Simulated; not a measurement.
Results of a calculation; reference values are marked as such.
Spin polarisation of the 6p4 shell in At+. Start: [Hg] 6p(up 2, down 2); electrons of 6p are moved from spin down to spin up, other shells keep equal spins. Code: a radial shooting solver on a logarithmic mesh with Libxc functionals. Model: scalar-relativistic Kohn-Sham, BLYP, spin-polarised, spherical densities, finite nucleus; Fermi nuclear charge, rms radius of each element as measured or else 0.836 A^(1/3) + 0.57 fm.

| moment (Bohr magnetons) | E - E(0) (eV) | e(6p up) (eV) | e(6p down) (eV) | 6s down minus up (eV) | 5d down minus up (eV) | 5p down minus up (eV) |
|---|---|---|---|---|---|---|
| 0 | 0.000 | -14.321 | -14.321 | 0.000 | 0.000 | 0.000 |
| 0.5 | -0.036 | -14.459 | -14.173 | 0.261 | 0.059 | 0.028 |
| 1 | -0.143 | -14.584 | -14.015 | 0.520 | 0.118 | 0.057 |
| 1.5 | -0.319 | -14.696 | -13.851 | 0.775 | 0.177 | 0.085 |
| 2 | -0.564 | -14.795 | -13.682 | 1.023 | 0.235 | 0.114 |

At moment 2 the spin-polarisation energy is -0.564 eV and the 6p exchange splitting 1.112 eV, that is 0.556 eV per Bohr magneton; E = -I m^2/4 would give I = 0.564 eV.

Cost: 5 timed runs behind this needed 0.37 to 0.39 s of wall time each (median 0.39 s), on one thread (processor not recorded).
